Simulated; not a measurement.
Reactions of `[NH2][GeH2][SiH2]F`.

Program: an electronic-structure code. Geometries: PBE0-D4/def2-TZVP. ΔE: electronic, gas phase. CBS: MP2 limit from def2 TZ/QZ plus the TZ coupled-cluster correction, frozen cores. This one scheme is used for every species. Functionals use def2-TZVPP. Elements past krypton have def2 core potentials. For Ge, Sn outer-core shells are correlated without core-valence functions, which leaves a few kJ/mol of doubt a bond. Scalar relativity is left out up to krypton. One conformer a species, not always the lowest.

```
                                                                                     reaction  CCSD(T)/CBS(def2) (eV)
              `[NH2][GeH2][SiH2]F` + `O[SiH2][SiH3]` → `F[SiH2]O[SiH2][SiH3]` + `[NH2][GeH3]`                       ?
`[NH2][GeH2][SiH2]F` + `[CH3][SnH]([NH2])[OH]` → `N[SiH2][GeH2][NH2]` + `[CH3][SnH]([OH])[F]`                    0.14
                                `[NH2][GeH2][SiH2]F` + `BNC` → `BN(C)[SiH2]F` + `[NH2][GeH3]`                   -0.55
                  `[NH2][GeH2][SiH2]F` + `CN[SiH2]Cl` → `CN([SiH2]F)[SiH2]Cl` + `[NH2][GeH3]`                   -0.75
                                               `[NH2][GeH2][SiH2]F` → `[NH2][GeH]([F])[SiH3]`                    0.40
                                                 `[NH2][GeH2][SiH2]F` → `[GeH2]` + `N[SiH2]F`                       ?
                                    `[NH2][GeH2][SiH2]F` + SiH₄ → `F[SiH2][GeH2][SiH3]` + NH₃                   -0.35
                                              `[NH2][GeH2][SiH2]F` → `[NH2][GeH3]` + `F[SiH]`                       ?
                      `[NH2][GeH2][SiH2]F` + `N[SiH2]S` → `N[SiH2][S][GeH2][NH2]` + `F[SiH3]`                   -0.71
                                      `[NH2][GeH2][SiH2]F` + H₂O → `[NH2][GeH2][SiH2]O` + H–F                    0.34
```

Task: Fill in the missing values. (An estimate is asked.)

Result: the program gave: `[NH2][GeH2][SiH2]F` + `O[SiH2][SiH3]` → `F[SiH2]O[SiH2][SiH3]` + `[NH2][GeH3]`: -1.34 eV; `[NH2][GeH2][SiH2]F` → `[GeH2]` + `N[SiH2]F`: +0.99 eV; `[NH2][GeH2][SiH2]F` → `[NH2][GeH3]` + `F[SiH]`: +2.14 eV.

Largest T1 diagnostic: 0.015, for `F[SiH]`.

Wall times of runs on species here (2 to 13 atoms): PBE0-D4/def2-TZVPP single point (24 runs), 0.15 to 7 s each on 2 to 4 threads, plus one NVIDIA H100 GPU for 2 of the runs; PBE0-D4/def2-TZVP vibrational analysis (14 runs), 0.8 s to 2.5 min each on 2 to 4 threads; CCSD(T)/def2-TZVPP single point (24 runs), 0.25 s to 3.4 min each on 2 to 4 threads, plus one NVIDIA H100 GPU for 3 of the runs; PBE0-D4/def2-TZVP relaxation (24 runs), 0.76 s to 2.9 min each on 2 to 4 threads, plus one NVIDIA H100 GPU for 2 of the runs. They ran on various AMD EPYC, Arm Neoverse and Intel Xeon processors (where recorded). Some hosts and some GPUs were shared, so the times are rough. The program was a development build.
